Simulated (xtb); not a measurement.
Mg(Me)(SMe) (C₂H₆MgS), SMILES [CH3][Mg][S]C. All values are semi-empirical tight-binding results from xtb (GFN2-xTB unless named), good for trends rather than for accurate numbers. The structure is a stationary point at GFN2-xTB. The structure was generated by enumeration; whether it is a known compound was not checked. Other conformers were not sampled.

Optimised geometry:

```xyz
10

Mg    -0.3989    -0.2225     1.2001
C     -1.7179     1.4324     1.1157
H     -2.3965     1.5060     1.9611
H     -2.3123     1.3499     0.2044
H     -1.1361     2.3538     1.0643
S      1.0759    -0.9015    -0.5004
C      0.4502     0.2896    -1.7300
H     -0.4739    -0.0858    -2.1690
H      1.2099     0.3736    -2.5025
H      0.2883     1.2654    -1.2669
```
Charge 0, spin multiplicity 1.

For metal compounds this method's bond lengths and energies can be far off.

```yaml
orbital_gap: 1.97 eV
zero_point_energy: 44.4 kcal/mol
G − E(el) at 298.15 K (modified RRHO): 23.8 kcal/mol
```

Q: Give the atomic charges and the Wiberg bond orders between heavy atoms. (Estimate from the structure and the level; the computed values follow.)

A: charges (e) Mg1 0.44, C2 -0.24, H3 0.04, H4 0.04, H5 0.04, S6 -0.43, C7 -0.03, H8 0.04, H9 0.05, H10 0.05. Bond orders Mg1–C2 0.83, Mg1–S6 0.77, S6–C7 1.01.
